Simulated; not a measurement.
`BS[SiH2]BC` + `N=C=O` → `BN=C=O` + `CB[SiH2]S`  (ligand exchange at a B–S bond)

Program: an electronic-structure code. Geometries: PBE0-D4/def2-TZVP. ΔE: electronic, gas phase. CCSD(T)/CBS adds triple-zeta CCSD(T) − MP2 to the extrapolated MP2 energy (def2 sets, frozen cores). This one scheme is used for every species. Each species was taken in one conformer, which may not be the lowest.

| species | CCSD(T)/CBS(def2) energy (Eh) |
| --- | --- |
| `BS[SiH2]BC` | -779.32568 |
| `N=C=O` | -168.51995 |
| `BN=C=O` | -193.93341 |
| `CB[SiH2]S` | -753.91845 |

(1) Work out ΔE.

Largest T1 diagnostic among the species: 0.018.

Results:

(1) ΔE = (-193.93341) + (-753.91845) − (-779.32568) − (-168.51995) = -0.00623 Eh = -0.17 eV.

In def2-TZVPP, CCSD(T) changes the Hartree–Fock value by +0.27 eV (the triples alone add +0.05 eV) and MP2 changes it by +0.28 eV. From PBE to PBE0 (25 % exact exchange), in def2-TZVPP and without D4, ΔE moves by −0.04 eV.

Wall times of runs on species here: CCSD(T)/def2-TZVPP single point (4 runs), 3.2 s to 6 min each. They ran on 2 to 4 threads of various AMD EPYC and Arm Neoverse processors (where recorded). Some shared hosts; development build.
